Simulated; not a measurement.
Results of a calculation; reference values are marked as such.
Ac3+, 86 electrons, occupied as [Xe] 4f14 5d9 6s2 6p6 5f1 (not the ground configuration).

Level of theory: scalar-relativistic Kohn-Sham, r2SCAN, spin-polarised, spherical densities, finite nucleus; open shells are filled with parallel spins first (spin-orbit coupling, left out, can overturn this in heavy ions); meta-GGA in the generalised Kohn-Sham scheme; Fermi nuclear charge, rms radius 5.6697 fm (a radial shooting solver on a logarithmic mesh with Libxc functionals).

Energy parts (eV):
total: -699067.10
kinetic: 810698.81
electron-nucleus: -1757468.09
Hartree: 259790.66
exchange-correlation: -12088.48

Orbitals (lengths in bohr, moments of r in powers of bohr; <r^-3> diverges for s and p1/2; r(max) is where P^2 peaks):
orbital  occ.  eigenvalue (eV)  <r^-3>    r(max)      <r^2>       <r^4>
1s up       1        -107142.7       -  0.008616  0.0002873   2.336e-07
1s down     1        -107142.7       -  0.008616  0.0002873   2.336e-07
2s up       1        -19838.84       -   0.05078   0.004310  0.00003248
2s down     1        -19838.57       -   0.05078   0.004310  0.00003248
2p up       3        -16670.12   41320   0.04302   0.003792  0.00002868
2p down     3        -16669.90   41330   0.04302   0.003792  0.00002868
3s up       1        -4982.498       -    0.1434    0.02757    0.001147
3s down     1        -4982.344       -    0.1434    0.02757    0.001147
3p up       3        -4091.642    9917    0.1454    0.02924    0.001339
3p down     3        -4091.466    9918    0.1454    0.02923    0.001339
3d up       5        -3275.416    1131    0.1188    0.02433    0.001033
3d down     5        -3275.165    1131    0.1188    0.02433    0.001033
4s up       1        -1267.395       -    0.3203     0.1285     0.02365
4s down     1        -1267.141       -    0.3203     0.1286     0.02366
4p up       3        -974.8291    2557    0.3405     0.1488     0.03237
4p down     3        -974.6320    2555    0.3406     0.1488     0.03237
4d up       5        -664.7558   264.0    0.3443     0.1637     0.04147
4d down     5        -664.5126   263.9    0.3444     0.1636     0.04143
4f up       7        -331.7189   57.63    0.3026     0.1687     0.05181
4f down     7        -331.3887   57.64    0.3027     0.1685     0.05160
5s up       1        -294.2036       -    0.6747     0.5708      0.4580
5s down     1        -292.7514       -    0.6736     0.5688      0.4549
5p up       3        -205.7721   570.5    0.7475     0.7227      0.7489
5p down     3        -203.9713   574.4    0.7463     0.7206      0.7453
5d up       5        -108.1158   47.42    0.8524      1.031       1.620
5d down     4        -106.1325   47.61    0.8513      1.032       1.631
5f up       1         -22.7153   4.185     1.190      3.020       17.96
5f down     0         -21.2463   4.035     1.203      3.130       19.43
6s up       1         -65.1392       -     1.452      2.768       10.88
6s down     1         -64.0466       -     1.457      2.811       11.25
6p up       3         -43.1624   98.51     1.713      3.979       22.82
6p down     3         -42.4532   95.93     1.720      4.032       23.43

The highest occupied level is 5f up at -22.715 eV. Spin moment in Bohr magnetons: 2. The density falls to 0.001 e/bohr^3 at r = 3.69 bohr.

The run behind this took 0.15 s on one thread (processor not recorded).
